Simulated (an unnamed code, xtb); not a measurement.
One start relaxed at several levels (xtb for GFN2-xTB, else the unnamed code in def2-TZVP with def2 ECPs; no orbitals frozen; the unnamed code runs restricted): CdH2, start shape: bent 120.

```xyz
3

Cd    -0.1823    -0.3865    -0.4068
H      0.0103     1.3209    -0.8317
H      0.1721    -0.9344     1.2385
```
Charge 0, spin multiplicity 1.

Bonds are judged by distance (1.2 times the sum of covalent radii, 1.32 for bridging hydrogen, 1.5 where pieces are held stiffly; atoms across a flat four-ring of two O, N, S or halogen bridges, and doubly bridged s-block atoms, are not joined).

```json
[
 {"level": "GFN2-xTB", "first stationary point": "minimum", "lowering from it (kcal/mol)": "0.0", "final structure": "same bonds, linear", "point group": "D∞h", "Cd–H bonds (Å)": "1.657", "lowest mode (cm⁻¹)": "269", "rough cost (core-s, shared machine)": "-"},
 {"level": "HF", "first stationary point": "minimum", "lowering from it (kcal/mol)": "0.0", "final structure": "same bonds, linear", "point group": "D∞h", "Cd–H bonds (Å)": "1.709", "lowest mode (cm⁻¹)": "604", "rough cost (core-s, shared machine)": "10"},
 {"level": "MP2", "first stationary point": "minimum", "lowering from it (kcal/mol)": "0.0", "final structure": "same bonds, linear", "point group": "D∞h", "Cd–H bonds (Å)": "1.645", "lowest mode (cm⁻¹)": "617", "rough cost (core-s, shared machine)": "20"},
 {"level": "CCSD(T)", "first stationary point": "minimum", "lowering from it (kcal/mol)": "0.0", "final structure": "same bonds, linear", "point group": "D∞h", "Cd–H bonds (Å)": "1.667", "lowest mode (cm⁻¹)": "584", "rough cost (core-s, shared machine)": "100"}
]
```

CCSD(T): Frozen orbitals beyond the core potentials: 0.
